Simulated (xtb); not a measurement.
Species: CuI₂, charge -1, multiplicity 1. SMILES: [I][Cu-][I]

Atoms: Cu1, I2, I3. Bonds: Cu1-I2, Cu1-I3.

Optimised bond lengths (Å) and angles (degrees) at several levels: GFN-FF with xtb; GFN1-xTB with xtb; GFN2-xTB with xtb.

```csv
coordinate,GFN-FF,GFN1-xTB,GFN2-xTB
Cu1-I2,2.512,2.454,___
I2-Cu1-I3,180.0,180.0,___
```

Q: Some entries are withheld; supply them.

A: 
- Cu1-I2, GFN2-xTB: 2.525
- I2-Cu1-I3, GFN2-xTB: 179.9, i.e. linear, as at the other two levels. The shortfall from 180.0 is left over from the optimisation, which began from a slightly bent geometry; the other two began exactly linear.
